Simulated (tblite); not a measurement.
Compound: C4H6F3NSi2.
Cartesian coordinates in Å at the GFN2-xTB level; atoms count from 1:
```
atom  x, y, z in Å
N1     0.4516    3.1648   -0.1623
C2     0.4837    2.0173   -0.1298
C3     0.5926    0.6183   -0.1040
Si4    2.3644   -0.0379   -0.4349
C5    -0.5082   -0.1155    0.1304
Si6   -2.2310    0.6301    0.3740
F7    -3.0884   -0.5548    1.0555
C8    -0.4028   -1.6129    0.1352
F9     0.7572   -2.0420    0.7022
F10   -0.3862   -2.0928   -1.1392
H11    2.2696   -1.1464   -1.3763
H12    2.9284   -0.3968    0.8629
H13    3.0783    1.0887   -1.0381
H14   -2.2064    1.7016    1.3500
H15   -2.8797    0.8931   -0.8987
H16   -1.2306   -2.1059    0.6618
```

Level: GFN2-xTB in tblite, geometry and Hessian alike; calculated harmonic values, unscaled, isolated species. This tight-binding method is rough: wavenumbers can miss measured ones by several per cent, in bad cases by 10 to 20. Modes of hydrogen on silicon can be 10 to 20 % off. One conformer, not necessarily the lowest.

Harmonic wavenumbers (cm⁻¹): 31.9, 46.5, 67.6, 100.6, 133.0, 139.6, 161.6, 189.0, 229.2, 249.3, 261.1, 368.9, 436.3, 473.0, 498.0, 514.9, 554.3, 555.7, 575.6, 611.1, 660.2, 708.6, 741.7, 745.7, 789.0, 798.1, 808.1, 848.1, 990.2, 1003.0, 1118.4, 1135.9, 1260.1, 1305.9, 1609.4, 2280.7, 2305.2, 2331.1, 2345.6, 2362.6, 2391.1, 2932.4.

A = 1092, B = 829.8, C = 520.2 MHz; mass 180.999 u (most abundant isotopes); point group C1, symmetry number 1.

Task: Zero-point energy?

Result: ½Σν̃ = 18834 cm⁻¹ = 53.85 kcal/mol.

Task: What is S at 298.15 K and 1 bar for an ideal gas of classical rigid rotors and harmonic oscillators?

Result: Translation 41.51, rotation 30.90, vibration 42.35: S = 114.8 cal/(mol K).

Task: And Cp and H(298.15 K) − H(0)?

Result: Cp = 47.18 cal/(mol K), of which vibrations give 39.23 (their classical limit is 42 R = 83.5); H(298.15 K) − H(0) = 8.73 kcal/mol without the zero-point energy, 6.36 from vibrations.

Task: Blend soft modes into free rotors: weight 1/[1 + (100 cm⁻¹/ν̃)⁴] for the oscillator and the rest for a rotor with moment μB/(μ + B), μ = h/(8π²ν), B = 10⁻⁴⁴ kg m². What vibrational entropy results?

Result: 38.13 cal/(mol K) in place of 42.35, which changes −T·S at 298.15 K by +1.26 kcal/mol.

Task: What must be added to the electronic energy to get the Gibbs energy at 298.15 K and 1 bar?

Result: ZPE + [H(298.15 K) − H(0)] − T·S = 53.85 + 8.73 − 34.22 = 28.36 kcal/mol.

Task: Which modes carry the vibrational entropy at 298.15 K?

Result: 31.9 cm⁻¹: 5.71; 46.5 cm⁻¹: 4.96; 67.6 cm⁻¹: 4.22; 100.6 cm⁻¹: 3.44; 133.0 cm⁻¹: 2.90; 139.6 cm⁻¹: 2.81 cal/(mol K); the other 36 give 18.31 together.

Hindered rotation and anharmonicity are outside this model. Other conformers, if any are populated, would add a mixing term that is left out. The structure is chiral; the term R ln 2 for an equal mix with its mirror image is left out.

The GFN2-xTB harmonic vibrations run behind this (16 atoms in its input) took 1.2 s of wall time on one thread of Arm Neoverse N1. The host was shared, so the time is rough.
